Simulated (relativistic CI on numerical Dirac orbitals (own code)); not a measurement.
# Forbidden transitions in Md XC

These numbers are calculated, not measured: Dirac-Coulomb-Breit CI, separate exchange-only KLI orbitals for each configuration, model QED (radiative potential, 1s self-energy scaled to tabulated hydrogen-like ionisation energies), unscaled Slater integrals (own radial code, finite nucleus).

Configuration list (outside the closed core [Ne]): 3s2, 3s 3p, 3p2, 3s 3d, 3d2, 3p 3d, 3p 4s, 3s 4s, 3d 4s, 3s 4p, 3s 4d, 3s 4f, 3s 5s, 3s 5p, 4s2, 3s 5d. Levels of other configurations are missing.

| λ vac (nm) | Lower | Upper | Type | A (s⁻¹) | log gf |
| --- | --- | --- | --- | --- | --- |
| 0.53955 | 3s 3p 3P°_0 [2] | 3p 3d 3F°_2 [11] | E2 | 4.06e+09 | -4.05 |
| 0.54556 | 3s 3p 3P°_1 [3] | 3p 3d 3F°_2 [11] | E2 | 5.71e+09 | -3.90 |
| 0.71713 | 3s 3p 3P°_0 [2] | 3s 3p 3P°_2 [5] | E2 | 1.24e+09 | -4.32 |
| 0.72778 | 3s 3p 3P°_1 [3] | 3s 3p 3P°_2 [5] | E2 | 1.80e+09 | -4.15 |
| 0.72778 | 3s 3p 3P°_1 [3] | 3s 3p 3P°_2 [5] | M1 | 2.13e+10 | -3.07 |

Terms are leading LS components. Brackets give the number of a level in order of energy, since labels repeat. The list gives strong lines, with weight on those to low levels. Levels whose partners in the same complex of configurations lie outside the list can be far off, and so can their lines. Rates are taken at the computed energies, electric ones in the length gauge.

At this charge energies of transitions that change n are usually good to better than 1 %, and those within a shell (Δn = 0) to a few per cent.

Problem. From the table, what is the radiative lifetime of 3s 3p 3P°_2?

Solution. The listed rates from this level add up to about 2.43e+10 s⁻¹, 100 % of its decay; with all channels τ = 4.09e-11 s.

LS names give the leading component of a level, which can be under half, so a name can repeat, a term be missing and a line seem to break the LS rules.

The run behind this needed 1.1 s of wall time on one thread (processor not recorded).
